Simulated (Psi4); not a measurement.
HO, doublet, geometry from GFN2-xTB.

The Psi4 input:
```
memory 2 GB

molecule mol {
0 2
  O    -0.000000   -0.000000   -0.107036
  H     0.000000    0.000000    0.856289
}

set basis 6-311++g**
set reference uhf
set freeze_core true

energy('mp2')
print_variables()
```

Question: What does this run give for the nuclear repulsion energy, SCF-reference <S^2>, number of basis functions, total energy, MP2 correlation energy?

Answer: 
```
Property                         Value
-------------------------  -----------
nuclear repulsion energy     4.3946 Eh
SCF-reference <S^2>              0.756
number of basis functions           29
total energy               -75.5799 Eh
MP2 correlation energy      -0.1652 Eh
```

These values belong to the state on which the SCF converged, which isn't shown to be the lowest.
